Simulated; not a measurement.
Starting geometry of a relaxation: H8O2Si3 (intended: SMILES O[SiH2][Si@H](O)[SiH3]), positions of O1 and Si3 exchanged.

```xyz
13

O     -0.1229    -1.0293    -0.0269
Si     1.7775     0.1276     0.1699
Si     1.7110     1.5133    -0.8404
O     -0.3367    -1.5149    -1.6593
Si    -1.8318     0.2626     0.6026
H      0.9808     2.0645    -0.4613
H      1.9506     0.5455     1.5691
H      2.9082    -0.7203    -0.2350
H     -0.0640    -2.2185     0.8356
H     -0.3651    -0.6682    -2.1724
H     -1.6370     0.6793     1.9991
H     -1.8830     1.4509    -0.2617
H     -3.0875    -0.4924     0.4806
```
Charge 0, spin multiplicity 1.

Question: Where does a relaxation with B3LYP (VWN5)/def2-TZVP, restricted as run take it?

Answer: After 57 energy evaluations the energy has fallen by 454.1 kcal/mol and it rearranges. Against the start: Newly counted as bonds: O1–Si2 (2.23 → 1.71 Å), O1–Si5 (2.23 → 1.66 Å), Si3–O4 (3.75 → 2.04 Å), O4–H9 (2.61 → 0.99 Å). The end point (C1): minimum.

Final geometry:
```xyz
13

O     -0.3498    -0.1375     0.3419
Si     1.3242     0.2009     0.4943
Si     2.0143     0.3532    -1.8199
O      0.1388    -0.3251    -2.2384
Si    -1.6376    -0.1806     1.3817
H      1.4664     1.7678    -1.8704
H      1.4514     1.4075     1.3614
H      1.8686    -0.9256     1.3065
H     -0.3580    -0.3447    -1.3779
H      0.1602    -1.2166    -2.6066
H     -1.3724    -1.1307     2.4867
H     -1.8952     1.1657     1.9403
H     -2.8107    -0.6342     0.6001
```

Another start of this set ends 24.3 kcal/mol lower at this level (the intended structure, SMILES O[SiH2][Si@H](O)[SiH3]; C1). Bonds are judged by distance (1.2 times the sum of covalent radii, 1.32 for bridging hydrogen, 1.5 where pieces are held stiffly; atoms across a flat four-ring of two O, N, S or halogen bridges, and doubly bridged s-block atoms, are not joined).
